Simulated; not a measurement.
WS2(OMe)2 (C2H6O2S2W). Total charge 0; singlet. Geometry PBE-D4/def2-SVP, basis def2-TZVP.

Cartesian coordinates in Å:
```
W 0.1607 0.5347 -0.0237
S -0.8894 2.1673 -0.9717
S 1.9738 1.3403 0.8321
O 0.5912 -0.7560 -1.3074
C 1.2498 -0.9241 -2.5447
H 0.8053 -0.2571 -3.3144
H 1.1346 -1.9798 -2.8674
H 2.3315 -0.6913 -2.4419
O -0.8983 -0.1897 1.3377
C -1.4936 0.1300 2.5772
H -0.7237 0.4762 3.2999
H -1.9871 -0.7795 2.9786
H -2.2549 0.9288 2.4456
```

| run | HOMO (eV) | LUMO (eV) |
| --- | --- | --- |
| A | -6.82 | -2.42 |
| B | -5.74 | -3.05 |
| C | -7.97 | -1.40 |
| D | -6.01 | -3.05 |
| E | -7.00 | -2.42 |
| F | -7.74 | -1.58 |

In the def2 sets W takes a core potential; there is no spin–orbit coupling.

Task: The runs used BHLYP, CAM-B3LYP, PBE, PBE0, r2SCAN, r2SCAN0. Estimate which is which.

Result: A PBE0 (25 % exact exchange); B PBE (0 % exact exchange); C CAM-B3LYP (range-separated); D r2SCAN (0 % exact exchange); E r2SCAN0 (25 % exact exchange); F BHLYP (50 % exact exchange). Exact exchange lowers occupied and raises empty levels; among semilocal functionals meta-GGAs tend to open the gap a little, and such runs are hard to tell apart. The gap grows from 2.69 eV (PBE) to 6.57 eV (CAM-B3LYP).

Timing: 6 timed runs behind this (inputs of 13 atoms) took 7 to 14 s of wall time each (median 9.8 s), on 4 threads of Intel Xeon Platinum 8259CL. Of these: PBE-D4/def2-TZVP single point, 7 s. Launch command: `dft run in.yaml --threads 4 --pin off --events-out ev --progress --plain --max-ram 8704MiB`. The hosts were shared with other jobs. The program was a development build.
